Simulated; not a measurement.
Reactions of CdH2OS, SMILES `[OH][Cd][SH]`.

Gas-phase electronic energies from the program, PBE0-D4/def2-TZVP geometries. CBS: MP2 limit from def2 TZ/QZ plus the TZ coupled-cluster correction, frozen cores. This one scheme is used for every species. DFT in def2-TZVPP. B3LYP here is the variant with VWN-RPA as its local correlation; programs differ in this. Elements past krypton have def2 core potentials. For Br, Cd outer-core shells are correlated without core-valence functions, which leaves a few kJ/mol of doubt a bond. Scalar relativity is left out up to krypton. One conformer a species, not always the lowest.

```
                                        reaction  CCSD(T)/CBS(def2) (eV)
`[OH][Cd][SH]` + `CNC` → `C[N](C)[Cd][SH]` + H₂O                    0.28
   `[OH][Cd][SH]` + CH₃SH → `C[S][Cd][OH]` + H₂S                    0.13
   `[OH][Cd][SH]` + CH₃OH → `C[O][Cd][OH]` + H₂S                    1.03
     `[OH][Cd][SH]` + HCl → `[OH][Cd][Cl]` + H₂S                   -0.27
     `[OH][Cd][SH]` + HBr → `[OH][Cd][Br]` + H₂S                   -0.53
    `[OH][Cd][SH]` + NH₃ → `[NH2][Cd][OH]` + H₂S                    1.07
    `[OH][Cd][SH]` + NH₃ → `[NH2][Cd][SH]` + H₂O                    0.16
     `[OH][Cd][SH]` + HCl → `[SH][Cd][Cl]` + H₂O                       ?
    `[OH][Cd][SH]` + CH₄ → `[CH3][Cd][SH]` + H₂O                       ?
     `[OH][Cd][SH]` + H₂S → `[SH][Cd][SH]` + H₂O                       ?
```

Problem. Fill in the missing values. (Best estimate.)

Solution. The calculation gave: `[OH][Cd][SH]` + HCl → `[SH][Cd][Cl]` + H₂O: -1.23 eV; `[OH][Cd][SH]` + CH₄ → `[CH3][Cd][SH]` + H₂O: +0.26 eV; `[OH][Cd][SH]` + H₂S → `[SH][Cd][SH]` + H₂O: -0.92 eV.

Largest T1 diagnostic: 0.017, for `C[O][Cd][OH]`.

Wall-clock times of runs on species here (2 to 12 atoms): PBE0-D4/def2-TZVPP single point (20 runs), 0.2 to 4.1 s each on 2 to 4 threads, plus one NVIDIA H100 GPU for one of the runs; PBE0-D4/def2-TZVP vibrational analysis (19 runs), 0.8 s to 2.2 min each on 2 to 4 threads. They ran on various AMD EPYC, Arm Neoverse and Intel Xeon processors (where recorded). Some hosts and some GPUs were shared with other jobs. The program was a development build.
